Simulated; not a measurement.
Species: Mn V. Configuration: [Ne] 3s2 3p5.75 3d3 4p0.25 (fractional occupations, a model configuration). All-electron calculation, non-relativistic Kohn-Sham, r2SCAN, spin-polarised, spherical densities, point nucleus; open shells are filled with parallel spins first; meta-GGA in the generalised Kohn-Sham scheme. Program: a radial shooting solver on a logarithmic mesh with Libxc functionals.

X-ray form factor f0, the Fourier transform of the density (f0(0) = 21):

sin(theta)/lambda (1/angstrom),f0 (electrons)
0.05,20.778
0.1,20.149
0.15,19.200
0.2,18.039
0.25,16.763
0.3,15.450
0.4,12.949
0.5,10.857
0.6,9.275
0.8,7.361
1,6.331
1.25,5.368
1.5,4.459
2,2.933

The run behind this took 0.14 s of wall time on one thread (processor not recorded).
